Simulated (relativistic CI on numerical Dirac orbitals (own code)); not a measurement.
# Sensitivity of the levels of Md⁵⁶⁺ to α and to the nuclear radius

Method of calculation: Dirac-Coulomb-Breit CI, separate exchange-only KLI orbitals for each configuration, derivatives by finite differences, unscaled Slater integrals, QED left out (own radial code, finite nucleus).

Configuration list (outside the closed core [Ar] 3d10): 4s²4p⁶4d⁹, 4s²4p⁶4d⁸4f, 4s²4p⁵4d¹⁰, 4s²4p⁵4d⁹4f, 4s4p⁶4d¹⁰, 4s4p⁶4d⁹4f, 4s²4p⁶4d⁸5s, 4s²4p⁴4d¹⁰4f. Levels of other configurations are missing.

With x = (α/α₀)² − 1 an excitation energy changes as ω = ω₀ + qx; K = 2q/ω₀ is the relative enhancement. Terms are leading LS components, so labels can repeat. The field-shift factor is F = δν/δ⟨r²⟩ for the transition from the lowest level.

Lowest level 4s²4p⁶4d⁹ ²D5/2.

```tsv
Level	ω₀ (cm⁻¹)	q (cm⁻¹)	K	F (GHz/fm²)
4s²4p⁶4d⁹ ²D3/2	719192	748100	2.08	96.3
4s²4p⁶4d⁸4f ²F°5/2	2597121	22410	0.0173	192
4s²4p⁶4d⁸4f ⁴P°3/2	2616746	33330	0.0255	193
4s²4p⁶4d⁸4f ⁴F°7/2	2624487	30330	0.0231	194
4s²4p⁶4d⁸4f ²I°13/2	2650059	14190	0.0107	194
4s²4p⁶4d⁸4f ⁴G°9/2	2663238	22750	0.0171	195
4s²4p⁶4d⁸4f ²F°5/2	2665714	32470	0.0244	194
4s²4p⁶4d⁸4f ⁴H°11/2	2681383	21150	0.0158	195
4s²4p⁶4d⁸4f ²G°7/2	2706946	27160	0.0201	192
4s²4p⁶4d⁸4f ²D°3/2	2714139	27780	0.0205	195
4s²4p⁶4d⁸4f ²H°9/2	2738730	23460	0.0171	195
4s²4p⁶4d⁸4f ²P°1/2	2745710	22270	0.0162	195
4s²4p⁶4d⁸4f ²F°5/2	2825670	35450	0.0251	200
```

At this charge energies of transitions that change n are usually good to better than 1 %, and those within a shell (Δn = 0) to a few per cent.
